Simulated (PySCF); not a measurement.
## Telling isomers of C₈H₁₃OP apart by NMR

- GIAO PBE0/pcSseg-1 shieldings
- GFN2-xTB structure
- run in PySCF 2.14
- a single conformation, relativity neglected, one averaged value for each set of equivalent atoms, gas phase

References, each an isolated molecule treated in the same way: ¹H (31.72 ppm) and ¹³C (186.93 ppm) against TMS. Splittings of carbon signals by F and P are missing where no couplings were computed. Where no couplings were computed, multiplicities follow the n + 1 count of equivalent neighbours, and m marks all less simple cases (inequivalent or close neighbours, rings, F or P nearby). Shifts are as computed. Against solution values, carbons near 30 ppm lie about +3 ppm off and those near 130 ppm about +5 ppm. Of 1211 compounds with measured shifts, 218 miss one by over three times the rms of a fit or turn the order of signals round; such compounds aren't used in these exercises.

(1) Tabulate the signals of `C=CCP1CCC(=O)CC1`, `CC(C)P1(=O)C=CCC=C1` and their relative energies.

(2) What is the quickest way to tell C=CCP1CCC(=O)CC1 from CC(C)P1(=O)C=CCC=C1?

Results:

(1) 
```json
{"SMILES": "C=CCP1CCC(=O)CC1", "carbon types": "1×C 1×CH 6×CH2", "δC": "214.8, 143.2, 122.2, 45.5, 42.8, 34.4", "δH": "6.20 (m, 1H), 5.40 (m, 1H), 5.29 (m, 1H), 2.52 (m, 4H), 2.37 (m, 2H), 1.84 (m, 4H)", "E rel. (kcal/mol)": "5.3"}
{"SMILES": "CC(C)P1(=O)C=CCC=C1", "carbon types": "5×CH 1×CH2 2×CH3", "δC": "147.4, 138.0, 36.2, 33.7, 16.9", "δH": "6.90 (m, 2H), 6.65 (m, 2H), 3.06 (m, 1H), 2.61 (m, 1H), 1.31 (m, 6H), 1.21 (m, 1H)", "E rel. (kcal/mol)": "0.0"}
```

Energies are electronic energies at PBE0/pcSseg-1 on these geometries, without zero-point or thermal terms, each for the one conformer computed, which needn't be the lowest.

(2) Count the carbon signals: 6 against 5. The first has a ketone carbonyl carbon (C) at 214.8 ppm, the second an sp3 CH bonded to P at 36.2 ppm. Their most deshielded carbons lie at 214.8 and 147.4 ppm. In the proton spectra the most deshielded non-exchanging signals are 6.20 (m, 1H) and 6.90 (m, 2H).

Time and hardware: of two timed runs behind this (PBE0/pcSseg-1 NMR shielding; inputs of 23 atoms), the shorter took 1.7 min of wall time and the longer 3.1 min, on one thread of Arm Neoverse N1 (where recorded). Some hosts were shared with other jobs.
